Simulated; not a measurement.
The helium ion He+, configuration 1s0.5 2p0.5 (fractional occupations, a model configuration). All-electron calculation, non-relativistic Kohn-Sham, XLYP, spin-polarised, spherical densities, point nucleus; open shells are filled with parallel spins first. Program: a radial shooting solver on a logarithmic mesh with Libxc functionals.

Radial electron density D(r) = 4 pi r^2 rho(r):

| r (bohr) | D(r) (e/bohr) |
|---|---|
| 0.05441 | 0.04276 |
| 0.0599 | 0.05066 |
| 0.06593 | 0.05987 |
| 0.07258 | 0.07058 |
| 0.07989 | 0.08298 |
| 0.08794 | 0.09726 |
| 0.0968 | 0.1136 |
| 0.1066 | 0.1322 |
| 0.1173 | 0.1532 |
| 0.1291 | 0.1768 |
| 0.1421 | 0.2030 |
| 0.1564 | 0.2318 |
| 0.1722 | 0.2631 |
| 0.1895 | 0.2967 |
| 0.2086 | 0.3321 |
| 0.2297 | 0.3688 |
| 0.2548 | 0.4090 |
| 0.2805 | 0.4455 |
| 0.3088 | 0.4802 |
| 0.3399 | 0.5115 |
| 0.3741 | 0.5380 |
| 0.4118 | 0.5581 |
| 0.4533 | 0.5702 |
| 0.499 | 0.5732 |
| 0.5493 | 0.5663 |
| 0.6046 | 0.5491 |
| 0.6656 | 0.5222 |
| 0.7326 | 0.4869 |
| 0.8064 | 0.4452 |
| 0.8877 | 0.3997 |
| 0.9771 | 0.3535 |
| 1.076 | 0.3096 |
| 1.193 | 0.2678 |
| 1.314 | 0.2366 |
| 1.446 | 0.2132 |
| 1.592 | 0.1974 |
| 1.752 | 0.1878 |
| 1.929 | 0.1823 |
| 2.123 | 0.1783 |
| 2.337 | 0.1732 |
| 2.572 | 0.1649 |
| 2.832 | 0.1523 |
| 3.117 | 0.1352 |
| 3.431 | 0.1146 |
| 3.777 | 0.09216 |
| 4.157 | 0.07002 |
| 4.576 | 0.05000 |
| 5.037 | 0.03341 |
| 5.589 | 0.01991 |
| 6.153 | 0.01137 |
| 6.773 | 0.005911 |
| 7.455 | 0.002751 |
| 8.206 | 0.001135 |
| 9.033 | 0.0004130 |
| 9.943 | 0.0001316 |

D(r) has 1 maximum, at r = 0.491 bohr.

The calculation behind this needed 0.05 s of wall time on one thread (processor not recorded).
